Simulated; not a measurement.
Isolated molecules relaxed with PBE0-D4/def2-TZVP; ΔE leaves out vibrations. CBS: MP2 limit from def2 TZ/QZ plus the TZ coupled-cluster correction, frozen cores. DFT in def2-TZVPP. One conformer a species, not always the lowest.

Consider the ligand exchange at the Si–C bond: `CCC[SiH2]O` + `CN[SiH3]` → `CN([SiH3])[SiH2]O` + `CCC`.

`CCC[SiH2]O`:

Cartesian coordinates in Å:
```
C -1.252 0.804 -0.984
C -0.987 -0.581 -0.415
C 0.498 -0.939 -0.333
Si 1.525 0.112 0.826
O 0.863 0.188 2.339
H -0.808 1.592 -0.368
H -2.323 1.005 -1.055
H -0.826 0.904 -1.986
H -1.506 -1.324 -1.029
H -1.433 -0.659 0.583
H 0.956 -0.886 -1.329
H 0.611 -1.978 -0.004
H 2.863 -0.506 1.005
H 1.698 1.490 0.279
H 0.120 0.778 2.470
```

`CN[SiH3]`:

Cartesian coordinates in Å:
```
C -0.404 1.338 0.008
N 0.031 0.121 -0.644
Si 0.309 -1.345 0.202
H -0.936 1.987 -0.692
H -1.104 1.092 0.811
H 0.415 1.918 0.454
H 0.559 0.281 -1.487
H -0.923 -1.698 0.959
H 1.426 -1.308 1.196
H 0.627 -2.387 -0.808
```

`CN([SiH3])[SiH2]O`:

Z-matrix (Å, degrees):
```
C
N 1 1.461
H 1 1.095 2 111.0
H 1 1.094 2 110.6 3 -118.7
H 1 1.096 2 112.4 3 120.6
Si 2 1.730 1 116.0 3 -47.9
Si 2 1.719 1 119.4 3 139.7
H 6 1.483 2 108.5 1 179.4
H 6 1.490 2 109.8 1 58.6
H 6 1.491 2 111.6 1 -59.9
O 7 1.648 2 116.0 1 84.5
H 7 1.477 2 108.4 1 -158.6
H 7 1.489 2 106.0 1 -36.3
H 11 0.958 7 118.2 2 -75.3
```

`CCC`:

```xyz
11

C     0.531   -0.386   -1.105
C     0.393   -0.248    0.402
C    -0.821    0.570    0.807
H     0.628    0.593   -1.582
H    -0.348   -0.875   -1.537
H     1.408   -0.978   -1.378
H     0.331   -1.243    0.856
H     1.298    0.213    0.811
H    -0.905    0.659    1.893
H    -1.744    0.113    0.439
H    -0.769    1.581    0.393
```

Problem. Is it downhill or uphill in electronic energy at CCSD(T)/CBS, and by how much? (Best estimate.)

Solution. The calculation gave: Downhill: ΔE = -83.7 kJ/mol.

Problem. What do these levels give: B2PLYP, HF/def2-TZVPP, MP2/def2-TZVPP, CCSD/def2-TZVPP, HF/def2-QZVPP, HF/CBS(def2)? (Estimate.)

Solution. Computed: B2PLYP -84.0, HF/def2-TZVPP -85.7, MP2/def2-TZVPP -87.2, CCSD/def2-TZVPP -84.1, HF/def2-QZVPP -86.5, HF/CBS(def2) -86.6 kJ/mol.

Largest T1 diagnostic among the species: 0.011.

Wall times of runs on species here (10 to 15 atoms): PBE0-D4/def2-TZVPP single point (4 runs), 2.3 to 10 s each on 2 to 4 threads, plus one NVIDIA H100 GPU for one of the runs; MP2/def2-QZVPP single point (4 runs), 13 to 35 s each on 2 to 4 threads, plus one NVIDIA H100 GPU for one of the runs; CCSD(T)/def2-TZVPP single point (4 runs), 11 s to 10 min each on 2 to 4 threads, plus one NVIDIA H100 GPU for one of the runs; PBE0-D4/def2-TZVP vibrational analysis (2 runs), 1.7 to 2.8 min each on 2 threads. They ran on AMD EPYC 7B13 or AMD EPYC 7R13 (where recorded). Some hosts and some GPUs were shared, so the times are rough. The program was a development build.
